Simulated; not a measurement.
Reaction (cleavage of the P–Sn bond): `[PH2][SnH2][SH]` + `C1N[SiH2]1` → `PN1C[SiH2]1` + `[SH][SnH3]`

Computed with an electronic-structure code on PBE0-D4/def2-TZVP structures; ΔE is electronic, products minus reactants. CCSD(T)/CBS adds triple-zeta CCSD(T) − MP2 to the extrapolated MP2 energy (def2 sets, frozen cores). Functionals use def2-TZVPP. B3LYP here is the variant with VWN-RPA as its local correlation; programs differ in this. HSE06 is defined as in plane-wave codes. def2 core potentials past Kr. For Sn outer-core shells are correlated without core-valence functions, which leaves a few kJ/mol of doubt a bond. Each species was taken in one conformer, which may not be the lowest.

```tsv
level	ΔE (kJ/mol)	difference from CCSD(T)/CBS
LDA (SPW92)	45.2	-3.7
revPBE-D4	48.3	-0.6
BLYP-D4	42.9	-6.0
r2SCAN-D4	48.9	0.0
B97M-V	40.9	-8.0
PBE0-D4	48.9	0.0
B3LYP-D4	40.9	-8.0
r2SCANh-D4	48.0	-0.9
r2SCAN0-D4	46.4	-2.5
HSE06-D4	49.2	0.3
BHLYP-D4	36.5	-12.4
CAM-B3LYP-D4	34.3	-14.6
ωB97X-V	38.8	-10.1
ωB97M-V	40.8	-8.1
B2PLYP	42.2	-6.7
PBE-QIDH	45.0	-3.9
PBE	53.9	5.0
revPBE	55.9	7.0
r2SCAN	49.3	0.4
B3LYP	43.3	-5.6
r2SCANh	48.3	-0.6
r2SCAN0	46.8	-2.1
HSE06	50.2	1.3
BHLYP	36.5	-12.4
CAM-B3LYP	35.3	-13.6
LC-ωPBE	40.1	-8.8
RPA@PBE/def2-TZVPP	40.3	-8.6
HF/def2-SVP	28.2	-20.7
MP2/def2-SVP	38.8	-10.1
CCSD/def2-SVP	39.1	-9.8
CCSD(T)/def2-SVP	40.0	-8.9
HF/def2-TZVPP	27.1	-21.8
MP2/def2-TZVPP	43.9	-5.0
SCS-MP2/def2-TZVPP	38.4	-10.5
CCSD/def2-TZVPP	40.9	-8.0
HF/def2-QZVPP	26.0	-22.9
MP2/def2-QZVPP	46.7	-2.2
SCS-MP2/def2-QZVPP	41.0	-7.9
HF/CBS(def2)	25.9	-23.0
MP2/CBS(def2)	49.5	0.6
CCSD(T)/CBS	48.9	0
```

Largest T1 diagnostic among the species: 0.013.

Leaving LDA and LC-ωPBE aside and taking each functional with its dispersion term where it has one, the values, not all of them listed here, spread over 18.1 kJ/mol, from CAM-B3LYP-D4 to PBE-D4. LDA lies −8.7 kJ/mol from PBE without D4. From PBE to PBE0 (25 % exact exchange), in def2-TZVPP and without D4, ΔE moves by −3.9 kJ/mol. At CCSD(T), def2-SVP lies −8.9 kJ/mol from the extrapolated value and def2-TZVPP −5.6 kJ/mol.

CCSD(T)/CBS has its own doubt, a few kJ/mol and more with outer-core shells, so smaller differences from it don't rank the levels.

Wall times of runs on species here (6 to 10 atoms): HSE06-D4/def2-TZVPP single point, 1.1 s; PBE-D4/def2-TZVPP single point (4 runs), 0.9 to 3.7 s each; CAM-B3LYP-D4/def2-TZVPP single point (4 runs), 1.2 to 5.5 s each; r2SCAN0-D4/def2-TZVPP single point (4 runs), 1.6 to 7 s each; wB97M-V/def2-TZVPP single point (4 runs), 3.6 to 16 s each; PBE0-D4/def2-TZVP vibrational analysis (4 runs), 25 s to 3.1 min each. They ran on 2 threads of AMD EPYC 7B13 or Arm Neoverse V1 (where recorded). Some hosts were shared, and the program was a development build.
